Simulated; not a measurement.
Computed with an electronic-structure code on PBE0-D4/def2-TZVP structures; ΔE is electronic, products minus reactants. CCSD(T)/CBS is the MP2 limit (def2-TZVPP, def2-QZVPP) plus CCSD(T) − MP2 in def2-TZVPP, frozen cores. DFT in def2-TZVPP. B3LYP here is the variant with VWN-RPA as its local correlation; programs differ in this. For Ga outer-core shells are correlated without core-valence functions, which leaves a few kJ/mol of doubt a bond. Scalar relativity is left out up to krypton. Each species was taken in one conformer, which may not be the lowest.

`C[NH][Ga]([F])[F]` + `CO[SiH](Cl)C#N` → `N#[C][Ga]([F])[F]` + `CN[SiH](Cl)OC`  (redistribution)

(1) Is it downhill or uphill in electronic energy at CCSD(T)/CBS, and by how much? (Best estimate.)

(2) What do these levels give: ωB97M-V, r2SCAN, B3LYP, MP2/def2-QZVPP, SCS-MP2/def2-QZVPP, HF/CBS(def2)? (Best estimate.)

Largest T1 diagnostic among the species: 0.015.

## Answers

(1) The calculation gave: Downhill: ΔE = -12.8 kJ/mol.

(2) Computed: ωB97M-V -20.2, r2SCAN -15.6, B3LYP -13.9, MP2/def2-QZVPP -12.7, SCS-MP2/def2-QZVPP -13.1, HF/CBS(def2) -22.8 kJ/mol.

In def2-TZVPP, CCSD(T) changes the Hartree–Fock value by +5.3 kJ/mol (the triples alone add +0.8 kJ/mol) and MP2 changes it by +7.4 kJ/mol. From PBE to PBE0 (25 % exact exchange), in def2-TZVPP and without D4, ΔE moves by −3.5 kJ/mol.

Wall-clock times of runs on species here (5 to 14 atoms): PBE0-D4/def2-TZVPP single point (4 runs), 2.4 to 3.9 s each on 2 to 4 threads, plus one NVIDIA H100 GPU for one of the runs; PBE0-D4/def2-TZVP vibrational analysis (3 runs), 21 s to 3 min each on 2 to 4 threads, plus one NVIDIA H100 GPU for one of the runs. They ran on AMD EPYC 7R13 or Arm Neoverse V1. The hosts and some GPUs were shared, and the program was a development build.
